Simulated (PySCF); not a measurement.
Species: CH₆Cl₂GeSi.
Cartesian coordinates in Å at the PBE0-D3(BJ)/def2-SVP level; atoms count from 1:
```xyz
11
CH6Cl2GeSi angstrom
Cl    -1.6208    0.3320   -1.9265
C     -1.6977    0.1919   -0.1498
Cl    -1.6732    1.7920    0.6380
Si    -0.2057   -0.8370    0.4642
Ge     1.7970    0.3027   -0.1322
H     -2.6685   -0.2622    0.0890
H     -0.3362   -0.9852    1.9455
H     -0.2918   -2.1853   -0.1741
H      1.8909    0.4543   -1.6581
H      3.0044   -0.5182    0.3593
H      1.8379    1.6887    0.5290
```

Jobs on this species (11 atoms, 92 electrons) with PySCF (density fitting). Hardware of each: one thread of an Arm Neoverse V2, shared host. Times come from a shared host and carry two figures at best. Peak memory is the resident size of the whole Python process, interpreter and libraries included.

```json
{"level and settings": "PBE0/pcSseg-1", "work": "shieldings", "basis functions": "160", "SCF cycles": "?", "wall time": "?", "peak memory": "?"}
{"level and settings": "PBE0/6-31G", "work": "shieldings, charges and field gradients", "basis functions": "87", "SCF cycles": "?", "wall time": "?", "peak memory": "?"}
{"level and settings": "PBE0/pcSseg-2", "work": "shieldings, charges and field gradients", "basis functions": "312", "SCF cycles": "?", "wall time": "?", "peak memory": "?"}
{"level and settings": "PBE/def2-SVPD", "work": "10 singlets by full TDDFT, 4 Tamm–Dancoff triplets, polarisability, ΔSCF ions", "basis functions": "184", "SCF cycles": "12", "wall time": "2.2 min", "peak memory": "0.67 GiB"}
{"level and settings": "CAM-B3LYP/pcSseg-1", "work": "shieldings", "basis functions": "160", "SCF cycles": "11", "wall time": "26 s", "peak memory": "0.97 GiB"}
{"level and settings": "BHandHLYP/def2-SVPD", "work": "10 singlets by full TDDFT, 4 Tamm–Dancoff triplets, polarisability, ΔSCF ions", "basis functions": "184", "SCF cycles": "11", "wall time": "2.5 min", "peak memory": "0.85 GiB"}
{"level and settings": "HF/def2-SVPD", "work": "10 singlets by TDHF, 4 Tamm–Dancoff triplets, polarisability, ΔSCF ions", "basis functions": "184", "SCF cycles": "11", "wall time": "63 s", "peak memory": "0.75 GiB"}
{"level and settings": "PBE0/def2-SVP", "work": "10 singlets by full TDDFT, 4 Tamm–Dancoff triplets, polarisability", "basis functions": "130", "SCF cycles": "11", "wall time": "18 s", "peak memory": "0.62 GiB"}
{"level and settings": "PBE0/def2-SVP", "work": "shieldings, charges and field gradients", "basis functions": "130", "SCF cycles": "11", "wall time": "17 s", "peak memory": "0.76 GiB"}
```

**Question.** Fill in the missing figures.

**Answer.** 
- PBE0/pcSseg-1; shieldings: 19 s, 0.91 GiB, 11 SCF cycles
- PBE0/6-31G; shieldings, charges and field gradients: 10 s, 0.56 GiB, 10 SCF cycles
- PBE0/pcSseg-2; shieldings, charges and field gradients: 67 s, 1.3 GiB, 11 SCF cycles

**Question.** What do all jobs in the table cost together?

**Answer.** About 8.4 min; the longest takes about 30 % of that, and about 15 times as long as the shortest.
